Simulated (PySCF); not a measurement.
Levels of Mt(106+) from EOM-EA-GCCSD

Reference: closed-shell Mt(107+), 1s2; one electron is added. Calculated with PySCF 2.14, two-component X2C-1e with screened spin-orbit coupling, an uncontracted even-tempered set (15 s from 58 bohr⁻², ratio 2.6; 13 p from 75 bohr⁻², ratio 2.6; 6 d from 77 bohr⁻², ratio 2.8; 3 f from 3200 bohr⁻², ratio 2.8); frozen nothing; the 20 highest virtual spinors dropped; of the others 56 kept and the rest restored at second order. No Breit or QED terms. Binding energies in eV.

```
level  Koopmans  second order  EOM-CCSD
2s1/2   51037.0       51037.5   51037.5
2p1/2   50762.1       50763.0   50763.0
2p3/2   40600.5       40600.8   40600.8
```

Electric-dipole lines between these computed levels:

```
lower  upper  ΔE (eV)  vacuum wavelength (nm)
2s1/2  2p1/2   274.52                   4.516
2s1/2  2p3/2  10436.7                  0.1188
```

Only part of the computed levels is shown.
